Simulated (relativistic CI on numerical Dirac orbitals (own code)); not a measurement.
# Inner-shell lines of Cf⁷⁴⁺

Computed by Dirac-Coulomb-Breit CI, orbitals from a KLI potential per configuration, model QED (radiative potential, 1s self-energy scaled to tabulated hydrogen-like ionisation energies), valence Slater integrals scaled by 0.9 (own radial code, finite nucleus).

Configuration list (outside the closed core 1s2 2p6 3s2 3p6): 2s²3d⁶, 2s3d⁶4p. Levels of other configurations are missing.

The table holds the strongest lines. The upper levels have an inner-shell vacancy. Auger decay, open to those above the ionisation limit, is not computed, and radiative decays to configurations outside the model are missing too. Absolute energies can be off by a few tenths of a per cent, and at this charge the scaling can make term splittings too narrow, so close lines can change order. LS names give the leading component, which can be well under half, for lower levels too. Brackets number the levels in order of energy.

| λ (Å) | Upper | Lower | A (s⁻¹) | gA (s⁻¹) |
| --- | --- | --- | --- | --- |
| 0.482103 | 2s3d⁶4p ³G°5 [36] | 2s²3d⁶ ³F4 [1] | 4.99e+14 | 5.49e+15 |
| 0.482007 | 2s3d⁶4p ³D°3 [38] | 2s²3d⁶ ³P2 [2] | 5.03e+14 | 3.52e+15 |
| 0.481961 | 2s3d⁶4p ³H°6 [50] | 2s²3d⁶ ³G5 [8] | 3.40e+14 | 4.42e+15 |
| 0.481936 | 2s3d⁶4p ³I°7 [49] | 2s²3d⁶ ³H6 [6] | 5.04e+14 | 7.56e+15 |
| 0.481929 | 2s3d⁶4p ⁵F°5 [47] | 2s²3d⁶ ⁵D4 [4] | 4.48e+14 | 4.93e+15 |
| 0.481833 | 2s3d⁶4p ³G°5 [74] | 2s²3d⁶ ¹G4 [12] | 4.91e+14 | 5.40e+15 |
| 0.481806 | 2s3d⁶4p ³F°4 [61] | 2s²3d⁶ ³D3 [10] | 4.27e+14 | 3.84e+15 |
| 0.48173 | 2s3d⁶4p ³H°6 [111] | 2s²3d⁶ ³H5 [19] | 4.38e+14 | 5.69e+15 |
| 0.481713 | 2s3d⁶4p ⁵F°5 [109] | 2s²3d⁶ ³H4 [18] | 4.03e+14 | 4.43e+15 |
| 0.481712 | 2s3d⁶4p ³I°7 [114] | 2s²3d⁶ ¹I6 [21] | 5.05e+14 | 7.58e+15 |
| 0.48167 | 2s3d⁶4p ³G°5 [147] | 2s²3d⁶ ³F4 [27] | 5.00e+14 | 5.50e+15 |
| 0.48167 | 2s3d⁶4p ³D°3 [39] | 2s²3d⁶ ³F4 [1] | 5.00e+14 | 3.50e+15 |
| 0.481669 | 2s3d⁶4p ³H°5 [125] | 2s²3d⁶ ¹G4 [24] | 3.35e+14 | 3.69e+15 |
| 0.481602 | 2s3d⁶4p ³H°6 [120] | 2s²3d⁶ ¹I6 [21] | 2.69e+14 | 3.50e+15 |
| 0.48156 | 2s3d⁶4p ³F°3 [155] | 2s²3d⁶ ¹D2 [28] | 5.01e+14 | 3.50e+15 |
| 0.481541 | 2s3d⁶4p ³G°3 [149] | 2s²3d⁶ ³F2 [26] | 4.95e+14 | 3.46e+15 |
| 0.481474 | 2s3d⁶4p ³K°6 [63] | 2s²3d⁶ ³H6 [6] | 2.40e+14 | 3.13e+15 |
| 0.481432 | 2s3d⁶4p ³G°5 [248] | 2s²3d⁶ ¹G4 [31] | 5.05e+14 | 5.55e+15 |
| 0.481428 | 2s3d⁶4p ³F°4 [67] | 2s²3d⁶ ³G5 [8] | 4.26e+14 | 3.84e+15 |
| 0.48128 | 2s3d⁶4p ³D°3 [153] | 2s²3d⁶ ³F4 [27] | 5.06e+14 | 3.54e+15 |
| 0.481218 | 2s3d⁶4p ¹H°5 [139] | 2s²3d⁶ ¹I6 [21] | 3.89e+14 | 4.28e+15 |
| 0.47261 | 2s3d⁶4p ³F°4 [177] | 2s²3d⁶ ³G5 [8] | 3.45e+14 | 3.11e+15 |
| 0.472587 | 2s3d⁶4p ³H°6 [175] | 2s²3d⁶ ³H6 [6] | 2.99e+14 | 3.88e+15 |
| 0.472451 | 2s3d⁶4p ³G°5 [100] | 2s²3d⁶ ³F4 [1] | 3.62e+14 | 3.98e+15 |
| 0.472446 | 2s3d⁶4p ³G°4 [279] | 2s²3d⁶ ³H5 [19] | 3.67e+14 | 3.30e+15 |
| 0.472434 | 2s3d⁶4p ³H°6 [283] | 2s²3d⁶ ¹I6 [21] | 2.72e+14 | 3.53e+15 |
| 0.472428 | 2s3d⁶4p ¹H°5 [284] | 2s²3d⁶ ¹I6 [21] | 3.74e+14 | 4.11e+15 |
| 0.47236 | 2s3d⁶4p ³H°5 [235] | 2s²3d⁶ ¹G4 [12] | 3.34e+14 | 3.68e+15 |
| 0.472313 | 2s3d⁶4p ³I°7 [192] | 2s²3d⁶ ³H6 [6] | 3.57e+14 | 5.36e+15 |
| 0.472278 | 2s3d⁶4p ³G°3 [344] | 2s²3d⁶ ³F2 [26] | 4.40e+14 | 3.08e+15 |
| 0.472264 | 2s3d⁶4p ⁵F°5 [185] | 2s²3d⁶ ⁵D4 [4] | 3.12e+14 | 3.43e+15 |
| 0.472168 | 2s3d⁶4p ³I°7 [303] | 2s²3d⁶ ¹I6 [21] | 3.41e+14 | 5.11e+15 |
| 0.472166 | 2s3d⁶4p ³H°5 [326] | 2s²3d⁶ ¹G4 [24] | 2.75e+14 | 3.03e+15 |
| 0.472145 | 2s3d⁶4p ³G°5 [347] | 2s²3d⁶ ³F4 [27] | 3.38e+14 | 3.72e+15 |
| 0.472123 | 2s3d⁶4p ³G°5 [374] | 2s²3d⁶ ¹G4 [31] | 3.70e+14 | 4.07e+15 |

The calculation behind this took 0.57 s of wall time on one thread (processor not recorded).
